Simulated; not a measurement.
Starting geometry of a relaxation: Ta(O)F2 (intended: SMILES [O]=[Ta]([F])[F]), bond Ta1-F4 stretched by 0.5 A.

```xyz
4

Ta     0.0295    -0.0544     0.0982
O      1.6327    -0.5958    -0.2412
F     -0.6257    -0.4698     1.7473
F     -1.0364     1.1200    -1.6042
```
Charge 0, spin multiplicity 2.

Method: PBE0/def2-TZVP with def2 ECPs, unrestricted.

After 7 energy evaluations the energy has fallen by 34.3 kcal/mol and the intended bonds are there. The end point (C2v): very flat minimum (lowest mode 9 cm⁻¹; its symmetry is not resolved).

Final geometry:
```xyz
4

Ta    -0.0432     0.0143     0.0091
O      1.5445    -0.5217    -0.3275
F     -0.6554    -0.4483     1.7263
F     -0.8458     0.9556    -1.4077
```

At the end point <S²> = 0.76. Spin–orbit coupling is left out, which matters for heavy atoms. The multiplicity was held at 2; other spin states were not compared, and one may lie lower. Bonds are judged by distance (1.2 times the sum of covalent radii, 1.32 for bridging hydrogen, 1.5 where pieces are held stiffly; atoms across a flat four-ring of two O, N, S or halogen bridges, and doubly bridged s-block atoms, are not joined).
